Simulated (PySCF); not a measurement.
Orbital picture of NaAt⁺

PBEsol at R = 3.221 Å; PySCF, scalar-relativistic core potentials, basis sets Na cc-pVDZ, At cc-pVDZ-PP with ECP60. State: ²Π (doublet), unpaired electrons π ↑. Only the outer orbitals are listed, counted within each symmetry, core potentials removing the inner ones.

```
spin  orbital  occ.  ε (eV)  on Na (%)  main shells (%)
   α       3π     1  -34.96        100         100 Na p
   α       3π     1  -34.95        100         100 Na p
   α       6σ     1  -34.94        100         100 Na p
   α       7σ     1  -24.27          0          99 At s
   α       4π     1  -12.18          1          99 At p
   α       8σ     1  -11.68         10          90 At p
   α       4π     1  -11.10          1          99 At p
   α       9σ     0   -6.40         97          98 Na s
   α       5π     0   -4.14         98          96 Na p
   α       5π     0   -4.03         98          97 Na p
   β       3π     1  -34.96        100         100 Na p
   β       3π     1  -34.96        100         100 Na p
   β       6σ     1  -34.94        100         100 Na p
   β       7σ     1  -23.68          1          99 At s
   β       8σ     1  -11.36         11          88 At p
   β       4π     1  -10.78          2          98 At p
   β       4π     0  -10.89          2          98 At p
   β       9σ     0   -6.38         96          98 Na s
   β       5π     0   -4.06         98          97 Na p
```

Which are the highest filled and the lowest empty level, where do they sit, and how wide is the gap?

Highest filled β 4π at -10.78 eV (in %: 98 At p); lowest empty β 4π at -10.89 eV (in %: 98 At p); the gap at PBEsol is -0.11 eV. Both belong to one degenerate shell, split only by its one-sided filling, so this is no excitation gap.

```
bond order (Mayer)                                                                                                 : 0.46
⟨S²⟩                                                                                                               : 0.751
charge on Na (Mulliken, basis-dependent)                                                                           : 0.74
charge on Na (Löwdin, basis-dependent)                                                                             : 0.66
dipole moment (positive dipole points towards At; it is taken about the centre of mass and depends on that origin) : -11.15 D
```

Spin–orbit coupling is left out, which matters for elements this heavy, above all for dissociation energies. Counting both spins, an empty level lies below a filled one in this solution, because spin and occupation are held. The state is the lowest determinant that a PBE0 search found; another state may lie lower at other levels.
